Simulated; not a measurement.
All-electron atom: Po I in [Hg] 6p4. Method: Dirac Kohn-Sham, PBE, spin-unpolarised, spherical densities, finite nucleus; open shells fill j = l - 1/2 first; Fermi nuclear charge, rms radius 5.5628 fm; computed with a radial shooting solver on a logarithmic mesh with Libxc functionals.

Normalised radial functions P(r) = r R(r) (large component), r in bohr:

```
   r/bohr * 5p1/2, o 5d5/2 (the largest magnitude, 1.26, reaches the edge; | marks zero, & curves that meet)
   0.0024                             o*
 0.003253                             o*
 0.004444                             o*
 0.006071                             o *
 0.008228                             o  *
  0.01124                             o   *
  0.01523                             o     *
  0.02081                             |o     *
  0.02843                             |o      *
  0.03853                             |  o   *
  0.05264                             |  * o
  0.07135                          *  |      o
  0.09747                    *        |       o
   0.1332                    *        |     o
   0.1805                             &
   0.2465                     o       |            *
   0.3341                  o          |             *
   0.4565                         o*  |
   0.6236       *                     |         o
   0.8452  *                          |                   o
    1.155            *                |                    o
    1.565                      *      |              o
    2.138                            *|      o
    2.921                             * o
    3.958                             &
    5.407                             &
    7.329                             &
    10.01                             &
```

5p1/2: eigenvalue -125.38 eV, 3 radial nodes at r = 0.0609, 0.180, 0.439 bohr, <r> = 0.860 bohr, 90 % of the charge inside 1.23 bohr. 5d5/2: eigenvalue -31.152 eV, 2 radial nodes at r = 0.179, 0.506 bohr, <r> = 1.19 bohr, 90 % of the charge inside 1.79 bohr.

Time and hardware: the run behind this took 0.16 s of wall time on one thread (processor not recorded).
